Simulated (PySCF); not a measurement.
C3H11AlO, charge +1, doublet, geometry from GFN2-xTB (such geometries of metal compounds can be far from the true shape) (a state made from the parent by changing its charge; the spin is typed, not shown lowest); R2SCAN/6-31G in PySCF.

Input for PySCF:
```python
from pyscf import gto, scf, dft

mol = gto.M(
    atom='''
Al    0.084874   -0.076429   -0.144976
C     1.255506    1.370158   -0.922044
H     2.021902    0.895901   -1.535556
H     1.755572    1.936976   -0.132615
H     0.688668    2.055884   -1.554439
C     1.114733   -1.182491    1.228067
H     1.666842   -0.530193    1.903266
H     1.813369   -1.805342    0.674801
H     0.431984   -1.816355    1.792010
C    -1.271339   -1.183568   -1.141452
H    -1.913376   -0.569446   -1.776053
H    -1.893280   -1.759983   -0.451611
H    -0.737219   -1.887160   -1.780789
O    -1.084384    0.983126    0.911846
H    -1.987276    0.741407    1.162067
H    -0.868877    1.842283    1.301419
''',
    basis='6-31g',
    charge=1,
    spin=1,
    verbose=4,
)

mf = dft.UKS(mol)
mf.xc = 'r2scan'
mf.kernel()
```

It wrote (shortened):

```
PySCF version 2.14.0

[INPUT] verbose = 4
[INPUT] num. atoms = 16
[INPUT] num. electrons = 49
[INPUT] charge = 1
[INPUT] spin (= nelec alpha-beta = 2S) = 1
[INPUT] symmetry False subgroup None
[INPUT] Mole.unit = angstrom
[INPUT] Symbol           X                Y                Z      unit          X                Y                Z       unit  Magmom
[...]
nuclear repulsion = 236.236111481727
number of shells = 49
number of NR pGTOs = 178
number of NR cGTOs = 71
basis = 6-31g
ecp = {}

******** <class 'pyscf.dft.uks.UKS'> ********
method = UKS
initial guess = minao
damping factor = 0
level_shift factor = 0
DIIS = <class 'pyscf.scf.diis.CDIIS'>
diis_start_cycle = 1
diis_space = 8
diis_damp = 0
SCF conv_tol = 1e-09
SCF conv_tol_grad = None
SCF max_cycles = 50
direct_scf = True
direct_scf_tol = 1e-13
number electrons alpha = 25  beta = 24
XC library pyscf.dft.libxc version 7.1.2
    S. Lehtola, C. Steigemann, M. J. T. Oliveira, and M. A. L. Marques,  SoftwareX 7, 1–5 (2018)
XC functionals = r2scan
    J. W. Furness, A. D. Kaplan, J. Ning, J. P. Perdew, and J. Sun,  J. Phys. Chem. Lett. 11, 8208–8215 (2020)
    J. W. Furness, A. D. Kaplan, J. Ning, J. P. Perdew, and J. Sun,  J. Phys. Chem. Lett. 11, 9248–9248 (2020)
    J. W. Furness, A. D. Kaplan, J. Ning, J. P. Perdew, and J. Sun,  J. Phys. Chem. Lett. 11, 8208–8215 (2020)
    J. W. Furness, A. D. Kaplan, J. Ning, J. P. Perdew, and J. Sun,  J. Phys. Chem. Lett. 11, 9248–9248 (2020)
radial grids:
    Treutler-Ahlrichs [JCP 102, 346 (1995); DOI:10.1063/1.469408] (M4) radial grids

becke partition: Becke, JCP 88, 2547 (1988); DOI:10.1063/1.454033
pruning grids: <function nwchem_prune>
grids dens level: 3
symmetrized grids: False
atomic radii adjust function: <function treutler_atomic_radii_adjust>
small_rho_cutoff = 0
Set gradient conv threshold to 3.16228e-05
tot grids = 183504
init E= -438.245646539046

cycle= 1 E= -437.987980937994  delta_E= 0.258  |g|= 0.501  |ddm|= 2.21
cycle= 2 E= -437.799543744413  delta_E= 0.188  |g|= 0.736  |ddm|= 1.22
cycle= 3 E= -438.061745531007  delta_E= -0.262  |g|= 0.245  |ddm|= 1.05
cycle= 4 E= -438.105715368502  delta_E= -0.044  |g|= 0.0371  |ddm|= 0.253
cycle= 5 E= -438.105778747247  delta_E= -6.34e-05  |g|= 0.0368  |ddm|= 0.114
cycle= 6 E= -438.103456742379  delta_E= 0.00232  |g|= 0.0609  |ddm|= 0.213
cycle= 7 E= -438.106865752751  delta_E= -0.00341  |g|= 0.00837  |ddm|= 0.156
cycle= 8 E= -438.106914746026  delta_E= -4.9e-05  |g|= 0.0038  |ddm|= 0.0255
cycle= 9 E= -438.10692925355  delta_E= -1.45e-05  |g|= 0.000641  |ddm|= 0.00981
cycle= 10 E= -438.106929635528  delta_E= -3.82e-07  |g|= 0.000197  |ddm|= 0.00115
cycle= 11 E= -438.106929670164  delta_E= -3.46e-08  |g|= 0.000105  |ddm|= 0.000727
cycle= 12 E= -438.106929681506  delta_E= -1.13e-08  |g|= 1.38e-05  |ddm|= 0.000293
cycle= 13 E= -438.106929681712  delta_E= -2.06e-10  |g|= 3.38e-06  |ddm|= 4.33e-05
Extra cycle  E= -438.106929681344  delta_E= 3.68e-10  |g|= 2.01e-05  |ddm|= 5.25e-05
converged SCF energy = -438.106929681344  <S^2> = 0.75536915  2S+1 = 2.005362
```
